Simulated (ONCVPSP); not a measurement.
Wu-Cohen ONCV dataset for berkelium (Bk), scalar-relativistic all-electron reference.

ONCVPSP 4.0.1 was run on this input:

```
# ATOM AND REFERENCE CONFIGURATION
# atsym  z   nc   nv     iexc    psfile
  Bk 97.00   13    3  -118130      upf
#
#   n    l    f
    1    0    2.00
    2    0    2.00
    2    1    6.00
    3    0    2.00
    3    1    6.00
    3    2   10.00
    4    0    2.00
    4    1    6.00
    4    2   10.00
    4    3   14.00
    5    0    2.00
    5    1    6.00
    5    2   10.00
    5    3    9.00
    6    0    2.00
    6    1    6.00
#
# PSEUDOPOTENTIAL AND OPTIMIZATION
# lmax
    3
#
#   l,   rc,      ep,       ncon, nbas, qcut
    0    1.40    0.00    5    8    3.80
    1    2.10    0.00    4    7    6.50
    2    1.75    0.07    4    7    4.90
    3    1.15    0.00    4    7    9.80
#
# LOCAL POTENTIAL
# lloc, lpopt,  rc(5),   dvloc0
    4    5    1.15   -1.00
#
# VANDERBILT-KLEINMAN-BYLANDER PROJECTORs
# l, nproj, debl
    0    3    3.00
    1    3    2.90
    2    2    0.60
    3    2    1.80
#
# MODEL CORE CHARGE
# icmod, fcfact, rcfact
    1    0.70    0.00
#
# LOG DERIVATIVE ANALYSIS
# epsh1, epsh2, depsh
   -4.00    5.00    0.02
#
# OUTPUT GRID
# rlmax, drl
    6.00    0.01
#
# TEST CONFIGURATIONS
# ncnf
    4
# nvcnf
#   n    l    f
    4
    5    3    9.00
    6    0    2.00
    6    1    6.00
    7    0    2.00
#
    4
    5    3    9.00
    6    0    2.00
    6    1    6.00
    7    0    1.00
#
    3
    5    3    8.00
    6    0    2.00
    6    1    6.00
#
    4
    5    3    9.00
    6    0    2.00
    6    1    6.00
    6    2    1.00
#
```

Command:

```bash
oncvpsp.x < Bk.dat > Bk.out
```

Resulting log (shortened: citation, most of the input echo, consistency checks and plot data are left out):

```
ONCVPSP  (Optimized Norm-Conservinng Vanderbilt PSeudopotential)
scalar-relativistic version 4.0.1

#   n    l    f        energy (Ha)
    1    0    2.00    -4.8647329E+03
    2    0    2.00    -9.2884305E+02
    2    1    6.00    -7.5533804E+02
    3    0    2.00    -2.3880249E+02
    3    1    6.00    -1.9129079E+02
    3    2   10.00    -1.5367466E+02
    4    0    2.00    -6.3051075E+01
    4    1    6.00    -4.7583313E+01
    4    2   10.00    -3.3271530E+01
    4    3   14.00    -1.8522814E+01
    5    0    2.00    -1.4690495E+01
    5    1    6.00    -9.7876149E+00
    5    2   10.00    -4.9749355E+00
    5    3    9.00    -6.4764154E-01
    6    0    2.00    -2.5238334E+00
    6    1    6.00    -1.3921451E+00

Reference configufation results
  iterations    30
  all-electron total energy (Ha)   -3.20748882D+04

Begin loop to  construct optimized pseudo wave functions
and semi-local pseudopoentials for all angular momenta

   Wellstate for l =  0  n =  8
     eigenvalue =   0.4762
     asymptotic potential =   0.9762
     half-point radius =  3.8456

   Wellstate for l =  0  n =  9
     eigenvalue =   3.4762
     asymptotic potential =   3.9762
     half-point radius =  3.0400

Calculating optimized projector #   1

 for l=   0

    Fraction of norm inside rc  0.601597
    Optimizing pswf for qcut=   3.79 a_B^-1,  ecut=   7.18 Ha
    Residual kinetic energy error=  1.80D-01 Ha

    Energy error per electron        Cutoff
         Ha          eV             Ha
         0.01000     0.27211       50.46
         0.00100     0.02721       71.49
         0.00010     0.00272       84.05
         0.00001     0.00027       93.11

Calculating optimized projector #   2

 for l=   0

    Fraction of norm inside rc  0.039160
    Optimizing pswf for qcut=   3.79 a_B^-1,  ecut=   7.18 Ha
    Residual kinetic energy error=  5.20D-02 Ha

    Energy error per electron        Cutoff
         Ha          eV             Ha
         0.01000     0.27211       13.77
         0.00100     0.02721       59.60
         0.00010     0.00272      108.19
         0.00001     0.00027      122.62

Calculating optimized projector #   3

 for l=   0

    Fraction of norm inside rc  0.030858
    Optimizing pswf for qcut=   3.79 a_B^-1,  ecut=   7.18 Ha
    Residual kinetic energy error=  1.76D-01 Ha

    Energy error per electron        Cutoff
         Ha          eV             Ha
         0.01000     0.27211       24.53
         0.00100     0.02721       58.07
         0.00010     0.00272      102.10
         0.00001     0.00027      127.22

   Wellstate for l =  1  n =  8
     eigenvalue =   1.5079
     asymptotic potential =   2.0079
     half-point radius =  3.4347

   Wellstate for l =  1  n = 10
     eigenvalue =   4.4079
     asymptotic potential =   4.9079
     half-point radius =  4.0069

Calculating optimized projector #   1

 for l=   1

    Fraction of norm inside rc  0.800760
    Optimizing pswf for qcut=   6.50 a_B^-1,  ecut=  21.11 Ha
    Residual kinetic energy error=  1.63D-06 Ha

    Energy error per electron        Cutoff
         Ha          eV             Ha
         0.01000     0.27211       10.30
         0.00100     0.02721       14.38
         0.00010     0.00272       17.23
         0.00001     0.00027       19.45

Calculating optimized projector #   2

 for l=   1

    Fraction of norm inside rc  0.093812
    Optimizing pswf for qcut=   6.50 a_B^-1,  ecut=  21.11 Ha
    Residual kinetic energy error=  1.93D-05 Ha

    Energy error per electron        Cutoff
         Ha          eV             Ha
         0.01000     0.27211       10.77
         0.00100     0.02721       15.69
         0.00010     0.00272       19.03
         0.00001     0.00027       25.06

Calculating optimized projector #   3

 for l=   1

    Fraction of norm inside rc  0.074676
    Optimizing pswf for qcut=   6.50 a_B^-1,  ecut=  21.11 Ha
    Residual kinetic energy error=  1.38D-04 Ha

    Energy error per electron        Cutoff
         Ha          eV             Ha
         0.01000     0.27211       13.63
         0.00100     0.02721       18.15
         0.00010     0.00272       22.10
         0.00001     0.00027       35.69

WARNING wellstate: moderately localized bound state found for n= 6 l=  2
WARNING scattering state with energy  0.05000000
WARNING will be used for the first projector

   Wellstate for l =  2  n =  7
     eigenvalue =   0.0500
     asymptotic potential =   0.5500
     half-point radius =  5.6579

   Wellstate for l =  2  n =  7
     eigenvalue =   0.6500
     asymptotic potential =   1.1500
     half-point radius =  3.4349

Calculating optimized projector #   1

 for l=   2

    Fraction of norm inside rc  0.086503
    Optimizing pswf for qcut=   4.90 a_B^-1,  ecut=  12.02 Ha
    Residual kinetic energy error=  1.02D-04 Ha

    Energy error per electron        Cutoff
         Ha          eV             Ha
         0.01000     0.27211        4.09
         0.00100     0.02721        5.80
         0.00010     0.00272       12.03
         0.00001     0.00027       33.84

Calculating optimized projector #   2

 for l=   2

    Fraction of norm inside rc  0.127334
    Optimizing pswf for qcut=   4.90 a_B^-1,  ecut=  12.02 Ha
    Residual kinetic energy error=  1.56D-03 Ha

    Energy error per electron        Cutoff
         Ha          eV             Ha
         0.01000     0.27211        5.07
         0.00100     0.02721       20.75
         0.00010     0.00272       67.21
         0.00001     0.00027       78.01

   Wellstate for l =  3  n =  6
     eigenvalue =   1.1524
     asymptotic potential =   1.6524
     half-point radius =  2.4617

Calculating optimized projector #   1

 for l=   3

    Fraction of norm inside rc  0.538839
    Optimizing pswf for qcut=   9.82 a_B^-1,  ecut=  48.19 Ha
    Residual kinetic energy error=  1.57D-02 Ha

    Energy error per electron        Cutoff
         Ha          eV             Ha
         0.01000     0.27211       51.98
         0.00100     0.02721      136.47
         0.00010     0.00272      159.19
         0.00001     0.00027      215.11

Calculating optimized projector #   2

 for l=   3

    Fraction of norm inside rc  0.097945
    Optimizing pswf for qcut=   9.82 a_B^-1,  ecut=  48.19 Ha
    Residual kinetic energy error=  6.59D-03 Ha

    Energy error per electron        Cutoff
         Ha          eV             Ha
         0.01000     0.27211       46.19
         0.00100     0.02721       59.61
         0.00010     0.00272      129.63
         0.00001     0.00027      202.96

Construct Vanderbilt / Kleinmman-Bylander projectors

B matrix Hermiticity error, ll=   0
   1   2   -3.9487E-04
   1   3    8.1085E-04
   2   3    1.4091E-04

  Orthonormal projector coefficients -7.2571E+01  2.3384E+01  4.2185E+00

B matrix Hermiticity error, ll=   1
   1   2   -3.2165E-04
   1   3   -4.6740E-04
   2   3   -1.7263E-04

  Orthonormal projector coefficients  1.7113E+01  3.1923E+00  3.7107E-01

B matrix Hermiticity error, ll=   2
   1   2   -3.2422E-05

  Orthonormal projector coefficients  1.6358E+01  3.9453E+00

B matrix Hermiticity error, ll=   3
   1   2    4.2016E-04

  Orthonormal projector coefficients -2.0867E+01 -3.5421E+00

Model core correction analysis
  based on d2Exc/dn_idn_j

d2excae - all-electron derivatives

   -1.455083D-02   -1.433017D-02   -1.012713D-02
   -1.425672D-02   -2.054395D-02   -1.575583D-02
   -1.014519D-02   -1.598214D-02   -1.614600D-02

d2excps - pseudofunction derivatives with no core correction

   -2.728737D-02   -2.112987D-02   -1.376856D-02
   -2.105588D-02   -2.535051D-02   -1.838423D-02
   -1.378686D-02   -1.861251D-02   -1.711758D-02

rms 2nd derivative error    5.954271E-03

Polynomial model core charge

d2excps - pseudofunction derivatives with core correction

   -1.532942D-02   -1.538220D-02   -1.107321D-02
   -1.530876D-02   -2.070658D-02   -1.604092D-02
   -1.109126D-02   -1.626722D-02   -1.579494D-02

rms 2nd derivative error    7.395261E-04

Pseudoatom total energy -110.234002

Diagnostic tests using Vanderbilt-Kleinman-Bylander pseudopotentials
  1 or more projectors used as specified by nproj input data

   l    rcore       rmatch      e in        delta e   norm test  slope test

   0   1.4033756   1.4459852  -2.5238334  -0.0000243   1.0001982   1.0002292
   0   1.4033756   1.4459852   0.4761667   0.0001391   1.0016209   1.0016209
   0   1.4033756   1.4459852   3.4761666   0.0001198   1.0007084   1.0007084

   1   2.1078351   2.1718335  -1.3921451  -0.0000018   1.0001195   1.0001302
   1   2.1078351   2.1718335   1.5078549   0.0000423   1.0002906   1.0002906
   1   2.1078351   2.1718335   4.4078549   0.0000969   1.0003329   1.0003329

   2   1.7510527   1.8042185   0.0500000   0.0000201   1.0002049   1.0002049
   2   1.7510527   1.8042185   0.6500000   0.0000227   1.0002898   1.0002898

   3   1.1519684   1.1869447  -0.6476415   0.0000369   1.0002356   1.0001474
   3   1.1519684   1.1869447   1.1523585  -0.0000619   1.0006529   1.0006529

 Testing for bound ghosts
   n   l    E NL Schr. Eq   E Basis Diag.   E Cutoff

       0                      -22.217485    176.80  WARNING - GHOST(-)
   1   0       -2.523858       -2.523716    176.80

   2   1       -1.392147       -1.392136     68.27

   3   2       -0.481607       -0.460276     83.79

   4   3       -0.647605       -0.635489    222.76

 Testing for highly-localized positive-energy ghosts
       l    <radius>/rc     E Basis Diag.   E Cutoff

       0        0.264791        0.384221    176.80  WARNING - GHOST(+)

       0        0.844591       24.323456    176.80  WARNING - GHOST(+)

       1        0.202287        3.601258     68.27  WARNING - GHOST(+)

       2        0.442709        2.271290     83.79  WARNING - GHOST(+)

Test configuration 0

   n   l     f        eae           eps        diff
   1   0  2.0000-4864.73289395
   2   0  2.0000 -928.84304834
   2   1  6.0000 -755.33804072
   3   0  2.0000 -238.80248995
   3   1  6.0000 -191.29079012
   3   2 10.0000 -153.67465877
   4   0  2.0000  -63.05107527
   4   1  6.0000  -47.58331307
   4   2 10.0000  -33.27153039
   4   3 14.0000  -18.52281402
   5   0  2.0000  -14.69049529
   5   1  6.0000   -9.78761494
   5   2 10.0000   -4.97493554
   5   3  9.0000   -0.64764154   -0.64760459    3.69D-05
   6   0  2.0000   -2.52383335   -2.52385765   -2.43D-05
   6   1  6.0000   -1.39214505   -1.39214682   -1.77D-06

    Total energies and differences
      AE_ref= -3.20748882D+04  AE_tst= -3.20748882D+04  dif=  0.00D+00
      PS_ref= -1.10234002D+02  PS_tst= -1.10234002D+02  dif= -1.42D-14
      PSP excitation error=  1.42D-14

Test configuration 1

   n   l     f        eae           eps        diff
   1   0  2.0000-4864.21520067
   2   0  2.0000 -928.32787206
   2   1  6.0000 -754.82281483
   3   0  2.0000 -238.28951455
   3   1  6.0000 -190.77782729
   3   2 10.0000 -153.16162928
   4   0  2.0000  -62.53777491
   4   1  6.0000  -47.06996284
   4   2 10.0000  -32.75820313
   4   3 14.0000  -18.00971976
   5   0  2.0000  -14.17697358
   5   1  6.0000   -9.27357900
   5   2 10.0000   -4.45990479
   5   3  9.0000   -0.13156062   -0.13168587   -1.25D-04
   6   0  2.0000   -2.00268911   -2.00263218    5.69D-05
   6   1  6.0000   -0.87327631   -0.87322873    4.76D-05
   7   0  2.0000   -0.14577566   -0.14576350    1.22D-05

    Total energies and differences
      AE_ref= -3.20748882D+04  AE_tst= -3.20755707D+04  dif= -6.83D-01
      PS_ref= -1.10234002D+02  PS_tst= -1.10917029D+02  dif= -6.83D-01
      PSP excitation error=  4.98D-04

Test configuration 2

   n   l     f        eae           eps        diff
   1   0  2.0000-4864.45538644
   2   0  2.0000 -928.56705879
   2   1  6.0000 -755.06202538
   3   0  2.0000 -238.52780984
   3   1  6.0000 -191.01611837
   3   2 10.0000 -153.39994716
   4   0  2.0000  -62.77620656
   4   1  6.0000  -47.30841709
   4   2 10.0000  -32.99664942
   4   3 14.0000  -18.24807111
   5   0  2.0000  -14.41552293
   5   1  6.0000   -9.51235343
   5   2 10.0000   -4.69911858
   5   3  9.0000   -0.37158677   -0.37164293   -5.62D-05
   6   0  2.0000   -2.24476287   -2.24475035    1.25D-05
   6   1  6.0000   -1.11527155   -1.11525500    1.65D-05
   7   0  1.0000   -0.33757276   -0.33756214    1.06D-05

    Total energies and differences
      AE_ref= -3.20748882D+04  AE_tst= -3.20753309D+04  dif= -4.43D-01
      PS_ref= -1.10234002D+02  PS_tst= -1.10676999D+02  dif= -4.43D-01
      PSP excitation error=  3.16D-04

Test configuration 3

   n   l     f        eae           eps        diff
   1   0  2.0000-4865.29351558
   2   0  2.0000 -929.41240617
   2   1  6.0000 -755.90694132
   3   0  2.0000 -239.38089154
   3   1  6.0000 -191.86918483
   3   2 10.0000 -154.25277990
   4   0  2.0000  -63.62778902
   4   1  6.0000  -48.15963720
   4   2 10.0000  -33.84783907
   4   3 14.0000  -19.10012155
   5   0  2.0000  -15.26396390
   5   1  6.0000  -10.35751480
   5   2 10.0000   -5.53738969
   5   3  8.0000   -1.16955468   -1.17167197   -2.12D-03
   6   0  2.0000   -3.03262226   -3.03238133    2.41D-04
   6   1  6.0000   -1.86038263   -1.86011564    2.67D-04

    Total energies and differences
      AE_ref= -3.20748882D+04  AE_tst= -3.20739834D+04  dif=  9.05D-01
      PS_ref= -1.10234002D+02  PS_tst= -1.09329940D+02  dif=  9.04D-01
      PSP excitation error=  7.71D-04

Test configuration 4

   n   l     f        eae           eps        diff
   1   0  2.0000-4864.42035477
   2   0  2.0000 -928.53040160
   2   1  6.0000 -755.02534862
   3   0  2.0000 -238.49190612
   3   1  6.0000 -190.98022650
   3   2 10.0000 -153.36387440
   4   0  2.0000  -62.74030532
   4   1  6.0000  -47.27247137
   4   2 10.0000  -32.96065083
   4   3 14.0000  -18.21216441
   5   0  2.0000  -14.37917084
   5   1  6.0000   -9.47567783
   5   2 10.0000   -4.66161845
   5   3  9.0000   -0.33339895   -0.33441951   -1.02D-03
   6   0  2.0000   -2.20432896   -2.20432931   -3.51D-07
   6   1  6.0000   -1.07768872   -1.07738912    3.00D-04
   6   2  1.0000   -0.21523187   -0.21495939    2.72D-04

    Total energies and differences
      AE_ref= -3.20748882D+04  AE_tst= -3.20752317D+04  dif= -3.43D-01
      PS_ref= -1.10234002D+02  PS_tst= -1.10577507D+02  dif= -3.44D-01
      PSP excitation error=  5.23D-05
```

Note: ghosts flagged at negative energy: s at -604.6 eV; GHOST(+) flagged for s at 10.5 eV, d at 61.8 eV, p at 98.0 eV. A true bound ghost makes a file unfit for plane-wave use.

The run took about 15 s on one core of a shared server CPU.
